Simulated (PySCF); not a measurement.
Species: Zr(C5H4Me)Cl3, C₆H₇Cl₃Zr (singlet state).
Bonds: Zr1–C2, Zr1–C4, Zr1–C5, Zr1–C6, Zr1–C7, Zr1–Cl15, Zr1–Cl16, Zr1–Cl17, C2–C3, C2–C4, C2–C7, C4–C5, C5–C6, C6–C7. Hydrogens: H8, H9, H10 on C3; H11 on C4; H12 on C5; H13 on C6; H14 on C7.

Computed, not measured: PBE0-D3(BJ)/def2-SVP geometry optimisation, gas phase, def2 core potentials past Kr (PySCF 2.14.0).

(1) How far are the bound atoms from Zr1?

(2) List the angles at Zr1, the widest 15.

(3) Describe the arrangement about Zr1 in numbers.

(4) What are the other bond lengths?

(5) Give some angles away from the centre.

(6) What are the rotational constants (commonest isotopes, rigid rotor)?

Answers

(1) 8 atoms: Cl17 2.355 Å, Cl16 2.359 Å, Cl15 2.360 Å, C5 2.477 Å, C6 2.483 Å, C4 2.485 Å, C7 2.489 Å, C2 2.498 Å. The nearest atom not counted as bound is H12, at 3.13 Å (others tie with it).

(2) 
```json
{"angle": "C2–Zr1–Cl17", "degrees": "142.9", "distance of the outer atoms (Å)": "4.60"}
{"angle": "C5–Zr1–Cl15", "degrees": "139.1", "distance of the outer atoms (Å)": "4.53"}
{"angle": "C6–Zr1–Cl16", "degrees": "137.0", "distance of the outer atoms (Å)": "4.50"}
{"angle": "C7–Zr1–Cl16", "degrees": "131.8", "distance of the outer atoms (Å)": "4.43"}
{"angle": "C4–Zr1–Cl15", "degrees": "126.0", "distance of the outer atoms (Å)": "4.32"}
{"angle": "C4–Zr1–Cl17", "degrees": "122.2", "distance of the outer atoms (Å)": "4.24"}
{"angle": "C7–Zr1–Cl17", "degrees": "116.7", "distance of the outer atoms (Å)": "4.12"}
{"angle": "C6–Zr1–Cl15", "degrees": "109.2", "distance of the outer atoms (Å)": "3.95"}
{"angle": "Cl15–Zr1–Cl17", "degrees": "106.4", "distance of the outer atoms (Å)": "3.77"}
{"angle": "Cl16–Zr1–Cl17", "degrees": "105.6", "distance of the outer atoms (Å)": "3.75"}
{"angle": "Cl15–Zr1–Cl16", "degrees": "105.4", "distance of the outer atoms (Å)": "3.75"}
{"angle": "C5–Zr1–Cl16", "degrees": "104.7", "distance of the outer atoms (Å)": "3.83"}
{"angle": "C2–Zr1–Cl16", "degrees": "98.7", "distance of the outer atoms (Å)": "3.69"}
{"angle": "C2–Zr1–Cl15", "degrees": "93.3", "distance of the outer atoms (Å)": "3.53"}
{"angle": "C5–Zr1–Cl17", "degrees": "91.3", "distance of the outer atoms (Å)": "3.46"}
```

(3) Angles from 33.1° to 142.9°. Some of the bound atoms are bonded to each other. The Zr–C distances aren't all alike: 2.477 to 2.498 Å.

(4) C2–C3 1.494 Å; C2–C4, C2–C7 1.422 Å; C4–C5, C6–C7 1.416 Å; C5–C6 1.417 Å. (A selection.)

(5) Zr1–C2–C3 119.6°, Zr1–C2–C4 72.9°, C3–C2–C4 126.5°, C4–C2–C7 107.0°, Zr1–C4–C2 73.9°, Zr1–C4–C5 73.1°, C2–C4–C5 108.6°, Zr1–C5–C4 73.7°, Zr1–C5–C6 73.6°, C4–C5–C6 107.9°.

(6) A = 775.1, B = 622.5, C = 591.0 MHz: an asymmetric top.

Point group: near Cs, missed by 0.36 Å at most; the miss may be what the optimiser left on a soft mode. Charge 0, singlet. No PBE0-D3(BJ)/def2-SVP frequencies stand behind this structure, so it isn't proved a minimum.

The run took 5.8 min of wall time on Arm Neoverse V2, one thread, no GPU, shared host, and the process peaked at 1.1 GiB of memory. These figures are those of the optimisation.
